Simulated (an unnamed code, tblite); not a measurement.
Series InH2X: gap (eV) at several levels, gas phase, relaxed structures; the unnamed code, xTB through tblite. Core potentials for In in the def2 sets, no spin–orbit coupling. A dash marks a value that wasn't run or was left out as unsound. The structures are stationary points that may keep the symmetry of their start.

```tsv
species	state	geometry	GFN2-xTB	PBE-D4/def2-SVP	PBE-D4/def2-TZVP	r2SCAN-D4/def2-TZVP	PBE0-D4/def2-SVP	ωB97M-V/def2-TZVP
InH2(vinyl) (C2H5In)	singlet	PBE-D4/def2-TZVP	4.08	3.88	3.86	4.34	5.83	9.51
InH2(SMe) (CH5InS)	singlet	B3LYP-D4/def2-TZVP	2.98	3.44	3.44	3.91	5.22	–
InH2Et (C2H7In)	singlet	PBE-D4/def2-SVP	3.90	3.60	3.60	4.10	5.46	–
InH2(CH2SiH3) (CH7InSi)	singlet	B3LYP-D4/def2-SVP	3.93	3.97	3.97	4.48	5.83	9.37
InH2(OEt) (C2H7InO)	singlet	r2SCAN-D4/def2-SVP	3.34	3.59	3.63	4.13	5.63	9.45
InH2(NMe2) (C2H8InN)	singlet	B3LYP-D4/def2-SVP	2.11	2.90	2.88	3.28	4.68	8.24
InH2(nPr) (C3H9In)	singlet	PBE0-D4/def2-SVP	4.07	3.67	3.66	4.16	5.53	9.06
InH2(iPr) (C3H9In)	singlet	PBE0-D4/def2-SVP	3.79	3.37	3.37	3.84	5.20	8.71
```

Over the 6 species that have every level, the mean is 3.55 at GFN2-xTB, 3.56 at PBE-D4/def2-SVP, 3.56 at PBE-D4/def2-TZVP, 4.04 at r2SCAN-D4/def2-TZVP, 5.45 at PBE0-D4/def2-SVP, 9.06 at ωB97M-V/def2-TZVP. Orbital gaps grow with the share of exact exchange and aren't one observable across functionals.

The unnamed code was a development build.
